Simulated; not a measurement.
Input (SVWN5/def2-TZVPD):

Input:
```yaml
crystal:
  periodic: [false, false, false]
  atoms:
    - {symbol: Y, position_ang: [0.37535354, -0.02463110, 0.35486611]}
    - {symbol: Cl, position_ang: [1.05258520, 0.39262530, -1.95052497]}
    - {symbol: Cl, position_ang: [-1.91369039, -0.33611866, 1.13642036]}
basis:
  gaussian:
    orbitals: def2-TZVPD
hamiltonian:
  xc: {name: SVWN5}
magnetization: {spin_polarized: true, initial_magnetization: 1}
output: {forces: true}
```

Output:

```
Functional definition: SVWN5
integrals: 0.06 GiB planned
896 factors; their error is unknown
mean field: 0.47 GiB planned
mean field evaluation 1: about -26007.1753 eV, gradient 1.9e1 eV
mean field evaluation 2: about -26001.8020 eV, gradient 3.9e1 eV
mean field evaluation 4: about -26009.1913 eV, gradient 2.7e0 eV
mean field evaluation 8: about -26009.2269 eV, gradient 3.7e-2 eV
mean field evaluation 16: about -26008.1484 eV, gradient 4.3e0 eV
mean field evaluation 32: about -26009.2270 eV, gradient 9.9e-6 eV
mean field -26009.22695085 eV, -955.8214607565 hartree, gradient 1.0e-5 eV, S^2 0.751200; 4 other end points of the search recorded, 0 dependent functions left out
the calculation of the forces begins
reference -26009.22700322 eV, -955.8214626809 hartree; 23, 22 occupied and 109, 110 virtual orbitals, 896 factors
Total energy: -26009.22700322 eV, -955.8214626809 hartree
Atom 0 at     0.375354    -0.024631     0.354866 Å, force    -0.351948     0.023095    -0.332738 eV/Å
Atom 1 at     1.052585     0.392625    -1.950525 Å, force    -0.161128    -0.094366     0.517185 eV/Å
Atom 2 at    -1.913690    -0.336119     1.136420 Å, force     0.513076     0.071270    -0.184446 eV/Å
Dipole moment:     0.445969    -0.029265     0.421628 e Å
```

The spin state was set by rule; other spins were not relaxed.
